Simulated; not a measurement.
Reactions of FH3O2Si, SMILES `O[SiH](O)F`.

Gas-phase electronic energies from the program, PBE0-D4/def2-TZVP geometries. CCSD(T)/CBS adds triple-zeta CCSD(T) − MP2 to the extrapolated MP2 energy (def2 sets, frozen cores). This one scheme is used for every species. Functionals use def2-TZVPP. B3LYP here is the variant with VWN-RPA as its local correlation; programs differ in this. For Ge outer-core shells are correlated without core-valence functions, which leaves a few kJ/mol of doubt a bond. Scalar relativity is left out up to krypton. Each species was taken in one conformer, which may not be the lowest.

| reaction | B3LYP-D4 (kcal/mol) | r2SCAN-D4 (kcal/mol) | B2PLYP (kcal/mol) | CCSD(T)/CBS(def2) (kcal/mol) |
| --- | --- | --- | --- | --- |
| `O[SiH](O)F` + `N[SiH](O)F` → `O[Si@@H](F)N[Si@@H](O)F` + H₂O | 8.3 | 8.8 | 10.0 | 7.9 |
| `O[SiH](O)F` + `O[Si](O)(F)F` → `O[SiH](O)O[Si](O)(F)F` + H–F | 4.2 | 5.6 | 6.3 | 4.1 |
| `O[SiH](O)F` + `C[S][Ge][NH2]` → `N[SiH](O)F` + `C[S][Ge][OH]` | 5.8 | 6.2 | 6.2 | 6.8 |
| `O[SiH](O)F` + `C[SiH2][SiH2][SiH2]F` → `C[SiH2][SiH](O)F` + `O[SiH2][SiH2]F` | 15.2 | 17.2 | 15.2 | 16.2 |
| `O[SiH](O)F` + `FC[SiH2][SiH3]` → `O[SiH](O)[SiH2][SiH3]` + `FCF` | 44.9 | 44.7 | 47.0 | 47.4 |
| `O[SiH](O)F` + `O[SiH](O)S` → `O[SiH](O)S[SiH](O)F` + H₂O | 8.8 | 8.4 | 11.3 | 8.7 |
| `O[SiH](O)F` + `BC1=C(S)C1` → `B[Si](O)(O)F` + `SC1=CC1` | 23.3 | 24.3 | 23.4 | 21.1 |
| `O[SiH](O)F` + CH₃SH → `CS[SiH](O)O` + H–F | 23.4 | 23.1 | 25.3 | 22.5 |
| `O[SiH](O)F` + `N[SiH](Cl)Cl` → `O[SiH](F)[SiH](Cl)Cl` + `NO` | 100.7 | 103.0 | 105.3 | 105.5 |
| `O[SiH](O)F` + `COCCC#N` → `C[Si](O)(O)F` + `N#CCCO` | -22.3 | -23.9 | -22.7 | -23.6 |

Largest T1 diagnostic: 0.014, for `C[S][Ge][OH]`.

Wall-clock times of runs on species here (2 to 14 atoms): PBE0-D4/def2-TZVPP single point (28 runs), 0.15 to 8.5 s each on 2 to 4 threads, plus one NVIDIA H100 GPU for 4 of the runs; PBE0-D4/def2-TZVP vibrational analysis (16 runs), 0.8 s to 4.6 min each on 2 to 4 threads, plus one NVIDIA H100 GPU for one of the runs. They ran on various AMD EPYC, Arm Neoverse and Intel Xeon processors (where recorded). Some hosts and some GPUs were shared with other jobs. The program was a development build.
